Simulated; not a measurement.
Values are calculated unless marked as measured or tabulated.
Cu2+, 27 electrons, occupied as [Ar] 3d8 4s1 (not the ground configuration). Level of theory: scalar-relativistic Kohn-Sham, PBE, spin-unpolarised, spherical densities, finite nucleus; Fermi nuclear charge, rms radius 3.8823 fm (a radial shooting solver on a logarithmic mesh with Libxc functionals).

Local quantities along the radius. ELF = 1/(1 + alpha^2) is the electron localisation function; alpha = (tau - tau_W)/tau_unif compares the Pauli kinetic energy density with that of the uniform gas. tau is taken from the large components.

```
   r/bohr * ELF (the largest magnitude, 1, reaches the edge; | marks zero)
 0.004387 |                                                      *
 0.005713 |                                                      *
 0.007439 |                                                      *
 0.009687 |                                                      *
  0.01261 |                                                      *
  0.01642 |                                                      *
  0.02139 |                                                      *
  0.02785 |                                                     *
  0.03626 |                                                   *
  0.04722 |                                           *
  0.06148 |                         *
  0.08006 |               *
   0.1042 |                     *
   0.1357 |                                    *
   0.1768 |                                            *
   0.2302 |                                       *
   0.2997 |                 *
   0.3902 |           *
   0.5122 |                                *
    0.667 |                                         *
   0.8685 |                                      *
    1.131 |                        *
    1.473 |          *
    1.917 |       *
    2.497 |          *
    3.251 |                *
    4.233 |               *
    5.512 |      *
```

On this mesh the ELF has minima near r = 0.080, 0.34, 1.9 bohr, which separate the shells, and maxima near 0.18 (0.81), 0.67 (0.77), 3.7 (0.32).

Self-consistent cycle (total energy in hartree, residual of the potential): 1: -1649.293327, 6e+00; 2: -1652.411237, 3e+00; 3: -1653.355372, 5e-01; 4: -1653.333960, 6e-01; 5: -1653.404674, 2e-01; 6: -1653.409602, 3e-02; 7: -1653.409779, 2e-03; 8: -1653.409780, 1e-03; 9: -1653.409780, 7e-04; 10: -1653.409780, 3e-04; 11: -1653.409780, 3e-05; 12: -1653.409780, 8e-08; 13: -1653.409780, 4e-08; 14: -1653.409780, 1e-08; 15: -1653.409780, 1e-09.

Cost: the run behind this needed 0.12 s of wall time on one thread (processor not recorded).
